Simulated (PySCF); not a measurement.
Compound: C4H11BO2.
SMILES with atom numbers: `[CH3:1][CH2:2][C@H:3]([CH3:4])[B:5]([OH:6])[OH:7]` (hydrogens: H8, H9, H10 on C1; H11, H12 on C2; H13 on C3; H14, H15, H16 on C4; H17 on O6; H18 on O7)

Cartesian coordinates in Å at the GFN2-xTB level; atoms count from 1:
```
atom  x, y, z in Å
C1     1.9416   -0.8301   -0.0655
C2     1.1001    0.2958    0.5232
C3    -0.1943    0.5262   -0.2713
C4    -0.9342    1.7458    0.2928
B5    -1.1438   -0.7756   -0.2364
O6    -1.5445   -1.4439   -1.3555
O7    -1.5821   -1.2305    0.9531
H8     2.2228   -0.6013   -1.0920
H9     1.3813   -1.7626   -0.0633
H10    2.8509   -0.9722    0.5144
H11    0.8371    0.0518    1.5532
H12    1.6876    1.2177    0.5330
H13    0.0917    0.7604   -1.3056
H14   -0.2928    2.6254    0.2780
H15   -1.8269    1.9576   -0.2917
H16   -1.2351    1.5522    1.3187
H17   -1.2219   -1.1079   -2.1895
H18   -2.1462   -2.0025    0.8927
```

A PySCF run (density fitting, gas phase, GFN2-xTB geometry) gave HOMO -3.62 eV, LUMO 4.17 eV, dipole 1.52 D.

Question: Which of these levels was it?
A. PBE0/pcSseg-1
B. OPBE/STO-3G
C. OPBE/pcSseg-1

Answer: B. It is OPBE/STO-3G. All candidates on this geometry:

```
                                                          level and settings           kind  basis functions  SCF cycles     E (Eh)  HOMO (eV)  LUMO (eV)  dipole (D)
OPBE/pcSseg-1, energy threshold 1e-07 Eh, fitting basis def2-universal-jkfit            GGA              174          10  -334.2602      -6.72       0.41        1.28
                                                                 OPBE/STO-3G            GGA               46          14  -330.1492      -3.62       4.17        1.52
                                    PBE0/pcSseg-1, energy threshold 1e-08 Eh  global hybrid              174           9  -334.0403      -8.20       1.03        1.33
```

The nearest other candidate, by the summed differences of HOMO and LUMO, is OPBE/pcSseg-1: its HOMO differs by -3.10 eV and its LUMO by -3.76 eV. Cycle counts include a coarse-grid stage where the run had one.

Cost: 3 timed runs behind this (inputs of 18 atoms) took 8 to 27 s of wall time each, on one thread of Arm Neoverse V1. For example: PBE0/pcSseg-1 NMR shielding, 24 s; OPBE/pcSseg-1 NMR shielding, 27 s. This isn't a like-for-like benchmark. The hosts were shared, so the times are rough.
